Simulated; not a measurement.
All-electron atom: the thorium ion Th57+ in [Ar] 3d10 4s2 4p3. Calculated with a radial shooting solver on a logarithmic mesh with Libxc functionals: Dirac Kohn-Sham, PBE, spin-unpolarised, spherical densities, point nucleus; open shells are shared between the two j in proportion to 2j + 1.

Spin-orbit splittings of the eigenvalues, e(l+1/2) - e(l-1/2), with zeta = 2 splitting/(2l+1) and mean radii in bohr:

shell,occ.,splitting (eV),zeta (eV),<r> j=l-1/2,<r> j=l+1/2
2p,6,3447,2298,0.04737,0.05728
3p,6,821.1,547.4,0.1405,0.1572
3d,10,171.1,68.43,0.1354,0.1403
4p,3,281.7,187.8,0.2921,0.3159

Time and hardware: the run behind this took 0.09 s of wall time on one thread (processor not recorded).
